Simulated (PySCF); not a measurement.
Extrapolating along a basis family

System: CH4F2Si (SMILES C[SiH](F)F), singlet, at a GFN2-xTB geometry. Level: DF-PBE/cc-pV(D+d)Z run with PySCF. Sums are taken with unrounded values, so a last digit can differ.

The PySCF input:
```python
from pyscf import gto, scf, dft

mol = gto.Mole()
mol.atom = '''
    Si    0.174745   -0.050904    0.334554
    C    -1.699071   -0.210822    0.267634
    F     0.844114   -1.048963   -0.722743
    F     0.619736    1.376669   -0.236473
    H     0.849145   -0.241475    1.596353
    H    -2.026588   -1.200181    0.573738
    H    -2.184948    0.511764    0.916934
    H    -2.064267   -0.041872   -0.743638
'''
mol.basis = 'cc-pv(d+d)z'
mol.charge = 0
mol.spin = 0
mol.verbose = 4
mol.max_memory = 1800
mol.build()

mf = dft.RKS(mol)
mf.xc = 'pbe'
mf = mf.density_fit(auxbasis='def2-universal-jkfit')
mf.kernel()
```

The same job in three bases:

| basis | X | SCF energy (Eh) |
|---|---|---|
| cc-pV(D+d)Z | 2 | -529.424804 |
| cc-pV(T+d)Z | 3 | -529.541706 |
| cc-pV(Q+d)Z | 4 | -529.570749 |

Question: Estimate the basis-set limit.

Answer: For E(X) = E∞ + A exp(-bX) three points give E∞ = E3 - (E3 - E2)²/(E1 + E3 - 2 E2) = -529.570749 - (-0.029043)²/(0.087859) = -529.58035 Eh, so the largest basis still lies 9.6 mEh above this estimate. The second step gains 0.25 of the first. The exponential form is used since the steps shrink steadily here. These limits are estimates from the fitted forms, not computed values.
